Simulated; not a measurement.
Reactions of `O[SiH2]C[SiH2]F`.

Computed with an electronic-structure code on PBE0-D4/def2-TZVP structures; ΔE is electronic, products minus reactants. CBS: MP2 limit from def2 TZ/QZ plus the TZ coupled-cluster correction, frozen cores. This one scheme is used for every species, atoms too. For atomizations the MP2-based limit and the directly extrapolated one differ by several kJ/mol either way, and by 10 to 25 for some Ge, Se and Sn compounds, so smaller differences from it don't rank the levels. Open shells (•) are unrestricted, without spin–orbit coupling. Spin–orbit coupling would lower the free atoms: a little for C, F, O, Si. Each species was taken in one conformer, which may not be the lowest.

(1) Order these by ΔE at CCSD(T)/CBS, lowest first. (An estimate is asked.)
A. `O[SiH2]C[SiH2]F` → `C[SiH2][SiH](O)F`
B. `O[SiH2]C[SiH2]F` + CH₄ → `C[SiH2]C[SiH2]O` + H–F
C. `O[SiH2]C[SiH2]F` → F• + `O[SiH2]C[SiH2]`•
D. `O[SiH2]C[SiH2]F` → `[OH]`• + `F[SiH2]C[SiH2]`•
E. `O[SiH2]C[SiH2]F` → C• + F• + 7 H• + O• + 2 Si•
F. `O[SiH2]C[SiH2]F` + H₂O → `O[SiH2]C[SiH2]O` + H–F
G. `O[SiH2]C[SiH2]F` + `N[SiH](F)F` → `O[SiH2]N[SiH](F)F` + `C[SiH2]F`
H. `O[SiH2]C[SiH2]F` + `OC=S` → `O[SiH2]OC=S` + `C[SiH2]F`

Largest T1 diagnostic: 0.018, for `OC=S`.

## Answers

(1) H (-96.2 kJ/mol), G (-69.0 kJ/mol), A (+2.4 kJ/mol), F (+31.1 kJ/mol), B (+140.5 kJ/mol), D (+550.3 kJ/mol), C (+661.2 kJ/mol), E (+4358.9 kJ/mol).

Wall times of runs on species here (2 to 15 atoms): PBE0-D4/def2-TZVP relaxation (15 runs), 0.76 to 59 s each on 2 to 4 threads, plus one NVIDIA H100 GPU for 2 of the runs; PBE0-D4/def2-TZVP vibrational analysis (12 runs), 0.8 s to 4.6 min each on 2 to 4 threads. They ran on various AMD EPYC, Arm Neoverse and Intel Xeon processors (where recorded). Some hosts and some GPUs were shared with other jobs. The program was a development build.
